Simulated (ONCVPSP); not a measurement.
**PBE ONCV dataset for hydrogen, fully relativistic all-electron reference.**

ONCVPSP 4.0.1 input, shortened (lines: element, Z, core and valence counts, functional; n l f; lmax; l rc ep ncon nbas qcut; lloc lpopt rc5 dvloc0; l nproj debl; icmod fcfact rcfact), PBE, fully relativistic:

```
  H 1.00    0    1        4      upf
    1    0    1.00
    1
    0    0.75    0.00    5   10    8.80
    1    0.80    0.07    4    8   12.40
    4    5    0.50    0.00
    0    2    2.60
    1    1    0.60
    0    0.00    0.00
```

Open shells are filled in proportion to 2j + 1.

Estimate the cutoffs (Ha) at which the residual kinetic energy of the hardest occupied pseudo-wave falls to 1 and 0.1 mHa per electron.

26 Ha and 43 Ha.

Does the potential have ghost states?

No bound ghost flagged; no localised positive-energy state flagged.

The ONCVPSP run behind this needed 2.2 s of wall time on one thread (processor not recorded).
